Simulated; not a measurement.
Input (CCSD(T)/aug-cc-pVDZ):

Input:
```yaml
crystal:
  periodic: [false, false, false]
  atoms:
    - {symbol: B, position_ang: [0.04080847, -0.05580682, 0.09112762]}
    - {symbol: H, position_ang: [-1.00450769, 0.19862766, -0.59340311]}
    - {symbol: H, position_ang: [0.45813034, -0.62650713, 1.02303099]}
    - {symbol: H, position_ang: [0.34233501, 0.70691356, -0.88526598]}
basis:
  gaussian:
    orbitals: aug-cc-pVDZ
total_charge: 1
magnetization: {spin_polarized: true, initial_magnetization: 1}
correlation: {method: ccsd_t, electrons: outside_noble_gas}
output: {forces: true}
```

End of the output:

```
integrals: 0.03 GiB planned
480 factors; integrals over basis functions are off by at most 1.4e-3 eV
mean field: 0.07 GiB planned
mean field evaluation 1: about -706.4389 eV, gradient 7.6e0 eV
mean field evaluation 2: about -706.4375 eV, gradient 7.6e0 eV
mean field evaluation 4: about -706.9754 eV, gradient 4.8e-1 eV
mean field evaluation 8: about -706.9792 eV, gradient 5.6e-4 eV
mean field evaluation 16: about -706.9792 eV, gradient 2.7e-6 eV
mean field -706.97917236 eV, -25.9810053765 hartree, gradient 2.7e-6 eV, S^2 0.760440; 0 other end points of the search recorded, 0 dependent functions left out
1 core orbitals not correlated
reference -706.97917236 eV, -25.9810053765 hartree; 3, 2 occupied and 46, 47 virtual orbitals, 480 factors
densities: 0.17 GiB planned
second order -1.90460813 eV of doubles, -0.00000000 eV of singles
coupled cluster: 0.14 GiB planned
cycle   1  -2.31355034 eV  change   -4.1e-1 eV  update   4.5e-2
cycle   2  -2.47679790 eV  change   -1.6e-1 eV  update   1.7e-2
cycle   3  -2.48221098 eV  change   -5.4e-3 eV  update   4.1e-3
cycle   4  -2.48309069 eV  change   -8.8e-4 eV  update   1.2e-3
cycle   5  -2.48294230 eV  change    1.5e-4 eV  update   3.7e-4
cycle   6  -2.48294359 eV  change   -1.3e-6 eV  update   1.2e-4
cycle   7  -2.48300484 eV  change   -6.1e-5 eV  update   4.0e-5
cycle   8  -2.48299139 eV  change    1.3e-5 eV  update   1.1e-5
cycle   9  -2.48298863 eV  change    2.8e-6 eV  update   3.6e-6
cycle  10  -2.48299065 eV  change   -2.0e-6 eV  update   8.9e-7
perturbative correction -0.03701733 eV, -0.0013603618 hartree
the calculation of the forces begins
Total energy: -709.49918034 eV, -26.0736139615 hartree
Atom 0 at     0.040808    -0.055807     0.091128 Å, force    -0.007361     0.010067    -0.016438 eV/Å
Atom 1 at    -1.004508     0.198628    -0.593403 Å, force    -0.134854     0.078670    -0.152675 eV/Å
Atom 2 at     0.458130    -0.626507     1.023031 Å, force     0.155864    -0.213149     0.348054 eV/Å
Atom 3 at     0.342335     0.706914    -0.885266 Å, force    -0.013649     0.124412    -0.178941 eV/Å
Dipole moment:    -0.080521     0.110115    -0.179808 e Å
```
